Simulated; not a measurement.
All-electron atom: the berkelium ion Bk49+ in [Kr] 4d10 4f2.

Method: scalar-relativistic Kohn-Sham, PBEsol, spin-polarised, spherical densities, finite nucleus; open shells are filled with parallel spins first (spin-orbit coupling, left out, can overturn this in heavy ions); Fermi nuclear charge, rms radius 5.82 fm (estimated from 0.836 A^(1/3) + 0.57 fm); computed with a radial shooting solver on a logarithmic mesh with Libxc functionals.

Energy parts (eV):
total: -828223.89
kinetic: 1004313.70
electron-nucleus: -2003714.87
Hartree: 182495.26
exchange-correlation: -11317.98

Orbitals (lengths in bohr, moments of r in powers of bohr; r(max) is where P^2 peaks):
1s up: occ. 1; eigenvalue (eV) -134330.4; <r^4> 1.472e-07; r(max) 0.007363; <1/r> 135.2; <r> 0.01260
1s down: occ. 1; eigenvalue (eV) -134330.4; <r^4> 1.472e-07; r(max) 0.007363; <1/r> 135.2; <r> 0.01260
2s up: occ. 1; eigenvalue (eV) -27510.59; <r^4> 0.00001961; r(max) 0.04445; <1/r> 31.92; <r> 0.05286
2s down: occ. 1; eigenvalue (eV) -27510.41; <r^4> 0.00001960; r(max) 0.04445; <1/r> 31.92; <r> 0.05285
2p up: occ. 3; eigenvalue (eV) -22848.71; <r^4> 0.00001886; r(max) 0.03858; <1/r> 25.86; <r> 0.05000
2p down: occ. 3; eigenvalue (eV) -22848.54; <r^4> 0.00001886; r(max) 0.03858; <1/r> 25.86; <r> 0.05000
3s up: occ. 1; eigenvalue (eV) -8750.660; <r^4> 0.0006711; r(max) 0.1260; <1/r> 11.78; <r> 0.1358
3s down: occ. 1; eigenvalue (eV) -8746.715; <r^4> 0.0006703; r(max) 0.1260; <1/r> 11.78; <r> 0.1358
3p up: occ. 3; eigenvalue (eV) -7466.148; <r^4> 0.0008231; r(max) 0.1299; <1/r> 10.10; <r> 0.1409
3p down: occ. 3; eigenvalue (eV) -7461.893; <r^4> 0.0008219; r(max) 0.1299; <1/r> 10.10; <r> 0.1408
3d up: occ. 5; eigenvalue (eV) -6452.322; <r^4> 0.0006307; r(max) 0.1064; <1/r> 9.300; <r> 0.1283
3d down: occ. 5; eigenvalue (eV) -6449.003; <r^4> 0.0006294; r(max) 0.1064; <1/r> 9.304; <r> 0.1282
4s up: occ. 1; eigenvalue (eV) -3771.694; <r^4> 0.01079; r(max) 0.2722; <1/r> 5.472; <r> 0.2793
4s down: occ. 1; eigenvalue (eV) -3766.382; <r^4> 0.01081; r(max) 0.2723; <1/r> 5.467; <r> 0.2794
4p up: occ. 3; eigenvalue (eV) -3319.315; <r^4> 0.01414; r(max) 0.2899; <1/r> 4.830; <r> 0.2971
4p down: occ. 3; eigenvalue (eV) -3314.489; <r^4> 0.01417; r(max) 0.2900; <1/r> 4.825; <r> 0.2972
4d up: occ. 5; eigenvalue (eV) -2920.980; <r^4> 0.01517; r(max) 0.2870; <1/r> 4.455; <r> 0.2981
4d down: occ. 5; eigenvalue (eV) -2916.125; <r^4> 0.01521; r(max) 0.2871; <1/r> 4.450; <r> 0.2983
4f up: occ. 2; eigenvalue (eV) -2557.152; <r^4> 0.01159; r(max) 0.2368; <1/r> 4.181; <r> 0.2753
4f down: occ. 0; eigenvalue (eV) -2551.174; <r^4> 0.01165; r(max) 0.2370; <1/r> 4.178; <r> 0.2756
5s up: occ. 0; eigenvalue (eV) -2068.389; <r^4> 0.09884; r(max) 0.5019; <1/r> 3.019; <r> 0.4932
5s down: occ. 0; eigenvalue (eV) -2066.006; <r^4> 0.09914; r(max) 0.5023; <1/r> 3.015; <r> 0.4936
5p up: occ. 0; eigenvalue (eV) -1874.038; <r^4> 0.1282; r(max) 0.5371; <1/r> 2.736; <r> 0.5248
5p down: occ. 0; eigenvalue (eV) -1871.948; <r^4> 0.1286; r(max) 0.5375; <1/r> 2.733; <r> 0.5252

The highest occupied level is 4f up at -2557.2 eV. The spin density at the nucleus is -59.9 e/bohr^3 (1s 0.1, 2s -16.8, 3s -139.3, 4s 96.0). Summed over all electrons, <r^2> = 2.362 bohr^2, which gives a Langevin (diamagnetic) susceptibility term of -1.87 x 10^-6 cm^3/mol. The density falls to 0.001 e/bohr^3 at r = 0.87 bohr. For comparison, the ionisation energy in NIST's Atomic Spectra Database is 2580 eV (theoretical). In exact Kohn-Sham theory the highest level is minus the ionisation energy, but local and semilocal functionals leave it too shallow, through self-interaction and a potential that decays too fast; potentials with the right tail come closer. The electron density at the nucleus is 1.052e+07 e/bohr^3 (large components only). Spin moment in Bohr magnetons: 2.

Cost: the run behind this took 0.22 s of wall time on one thread (processor not recorded).
